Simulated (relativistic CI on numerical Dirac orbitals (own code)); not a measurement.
## Calculated levels, Md⁷⁷⁺

Calculated at this level of theory: Dirac-Coulomb-Breit CI, separate exchange-only KLI orbitals for each configuration, QED by a radiative potential, unscaled Slater integrals (own radial code, finite nucleus).

Configurations in the expansion (outside the closed core [Ne]): 3s2 3p6 3d6, 3s2 3p5 3d7, 3s2 3p4 3d8, 3s 3p6 3d7, 3p6 3d8, 3s 3p5 3d8, 3s2 3p6 3d5 4s, 3s2 3p6 3d5 4p, 3s2 3p4 3d7 4s, 3s2 3p6 3d5 4d, 3s2 3p5 3d6 4s, 3s2 3p6 3d5 4f, 3s2 3p4 3d7 4p, 3s2 3p4 3d7 4d, 3s2 3p5 3d6 4p, 3s2 3p6 3d4 4s2, 3s 3p5 3d7 4s, 3s2 3p5 3d6 4d, 3s2 3p6 3d5 5s, 3s 3p6 3d6 4s, 3s2 3p5 3d5 4s2, 3p6 3d7 4s, 3p6 3d7 4d, 3s 3p6 3d5 4s2. Levels of other configurations are missing.

The lowest level is 3s2 3p6 3d6 3F_4, with 43 % of that term; Hund's rules for 3s2 3p6 3d6 give 5D with J = 4, of which the calculation keeps J, while another term leads.

| No. | Configuration | Term | J | E (eV) | % | Landé g | Lifetime (s) | jj configuration (%) |
| --- | --- | --- | --- | --- | --- | --- | --- | --- |
| 1 | 3s2 3p6 3d6 | 3F | 4 | 0.000 | 43 | 1.192 |  | 3d5/2^2 (100) |
| 2 | 3s2 3p6 3d6 | 3P | 2 | 13.413 | 35 | 1.204 | 1.09e+01 | 3d5/2^2 (99) |
| 3 | 3s2 3p6 3d6 | 3P | 0 | 45.176 | 59 |  | 3.78e-02 | 3d5/2^2 (99) |
| 4 | 3s2 3p6 3d6 | 5D | 4 | 294.949 | 47 | 1.172 | 3.61e-09 | 3d3/2^3 3d5/2^3 (100) |
| 5 | 3s2 3p6 3d6 | 5D | 3 | 295.575 | 52 | 1.281 | 3.07e-09 | 3d3/2^3 3d5/2^3 (100) |
| 6 | 3s2 3p6 3d6 | 5D | 1 | 303.755 | 39 | 1.184 | 2.64e-09 | 3d3/2^3 3d5/2^3 (100) |
| 7 | 3s2 3p6 3d6 | 3H | 6 | 304.234 | 62 | 1.080 | 5.56e-05 | 3d3/2^3 3d5/2^3 (100) |
| 8 | 3s2 3p6 3d6 | 3G | 5 | 305.451 | 63 | 1.115 | 1.71e-08 | 3d3/2^3 3d5/2^3 (100) |
| 9 | 3s2 3p6 3d6 | 3F | 2 | 318.306 | 46 | 1.000 | 5.90e-09 | 3d3/2^3 3d5/2^3 (100) |
| 10 | 3s2 3p6 3d6 | 3D | 3 | 320.350 | 35 | 1.060 | 1.12e-08 | 3d3/2^3 3d5/2^3 (100) |
| 11 | 3s2 3p6 3d6 | 3P | 0 | 332.987 | 52 |  | 1.49e-06 | 3d3/2^3 3d5/2^3 (99) |
| 12 | 3s2 3p6 3d6 | 1G | 4 | 342.039 | 51 | 1.039 | 4.66e-07 | 3d3/2^3 3d5/2^3 (100) |
| 13 | 3s2 3p6 3d6 | 3F | 3 | 345.259 | 59 | 1.043 | 1.62e-08 | 3d3/2^3 3d5/2^3 (100) |
| 14 | 3s2 3p6 3d6 | 3P | 1 | 345.519 | 76 | 1.282 | 7.33e-09 | 3d3/2^3 3d5/2^3 (100) |
| 15 | 3s2 3p6 3d6 | 1D | 2 | 346.189 | 32 | 1.103 | 5.45e-08 | 3d3/2^3 3d5/2^3 (99) |
| 16 | 3s2 3p6 3d6 | 5D | 2 | 597.917 | 66 | 1.394 | 1.59e-09 | 3d3/2^2 3d5/2^4 (100) |
| 17 | 3s2 3p6 3d6 | 5D | 0 | 601.675 | 68 |  | 1.42e-09 | 3d3/2^2 3d5/2^4 (100) |
| 18 | 3s2 3p6 3d6 | 3H | 4 | 604.100 | 42 | 1.095 | 2.12e-09 | 3d3/2^2 3d5/2^4 (100) |
| 19 | 3s2 3p6 3d6 | 5D | 3 | 609.226 | 39 | 1.191 | 2.18e-09 | 3d3/2^2 3d5/2^4 (99) |
| 20 | 3s2 3p6 3d6 | 3H | 5 | 609.780 | 63 | 1.071 | 3.45e-09 | 3d3/2^2 3d5/2^4 (100) |
| 21 | 3s2 3p6 3d6 | 1I | 6 | 612.765 | 62 | 1.039 | 6.36e-09 | 3d3/2^2 3d5/2^4 (100) |
| 22 | 3s2 3p6 3d6 | 3F | 3 | 622.308 | 42 | 0.979 | 3.10e-09 | 3d3/2^2 3d5/2^4 (100) |
| 23 | 3s2 3p6 3d6 | 3D | 1 | 624.321 | 51 | 0.964 | 2.55e-09 | 3d3/2^2 3d5/2^4 (99) |
| 24 | 3s2 3p6 3d6 | 1G | 4 | 625.444 | 47 | 1.021 | 4.64e-09 | 3d3/2^2 3d5/2^4 (100) |
| 25 | 3s2 3p6 3d6 | 3F | 2 | 629.278 | 35 | 1.037 | 3.99e-09 | 3d3/2^2 3d5/2^4 (100) |
| 26 | 3s2 3p6 3d6 | 3F | 2 | 648.281 | 62 | 0.895 | 2.56e-09 | 3d3/2^2 3d5/2^4 (100) |
| 27 | 3s2 3p6 3d6 | 3F | 4 | 655.576 | 63 | 1.143 | 4.27e-09 | 3d3/2^2 3d5/2^4 (100) |
| 28 | 3s2 3p6 3d6 | 1D | 2 | 680.931 | 69 | 1.031 | 5.23e-09 | 3d3/2^2 3d5/2^4 (99) |
| 29 | 3s2 3p6 3d6 | 1S | 0 | 709.985 | 75 |  | 4.29e-09 | 3d3/2^2 3d5/2^4 (99) |
| 30 | 3s2 3p5 3d7 | 5G° | 6 | 787.625 | 55 | 1.225 | 1.44e-11 | 3p3/2^3 3d5/2^3 (99) |

Energies count from the lowest computed level; ° marks odd parity; lifetimes are radiative, by E1, M1, E2, M2 decay to levels of this space only. Filled j subshells are mostly left out of the jj labels.

The mean weight of the leading LS term, summed over parents, in these 30 levels is 53 %, and that of the leading jj configuration (from the same eigenvectors) 100 %, so jj coupling describes them better and the LS labels are nominal.

At this charge energies of transitions that change n are usually good to better than 1 %, and those within a shell (Δn = 0) to a few per cent.

LS names give the leading component of a level, which can be under half, so a name can repeat, a term be missing and a line seem to break the LS rules.

Time and hardware: the run behind this needed 19 s (wall time) on one thread (processor not recorded).
